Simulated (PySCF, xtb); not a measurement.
Al2(mu-Me)2(OH)4 (C2H10Al2O4), SMILES [CH3][Al]([OH])[OH].[CH3][Al]([OH])[OH] (of the two monomers; the molecule is their bridged dimer), neutral, multiplicity 1.

GFN2-xTB run with xtb at its own geometry gives an orbital gap of 5.96 eV and a dipole moment of 0.03 D.

Coordinates come from a B3LYP-D3(BJ)/def2-SVP optimisation. The isomer is the one that the SMILES or the coordinates give; other isomers of the formula were not compared. The values are those of a single conformer.

Task: What does ωB97X/def2-SVP in PySCF give? (The exact figures need the calculation; the answer reports its results.)

Result: gap 13.11 eV (levels -10.47 and 2.64 eV), dipole 0.54 D.
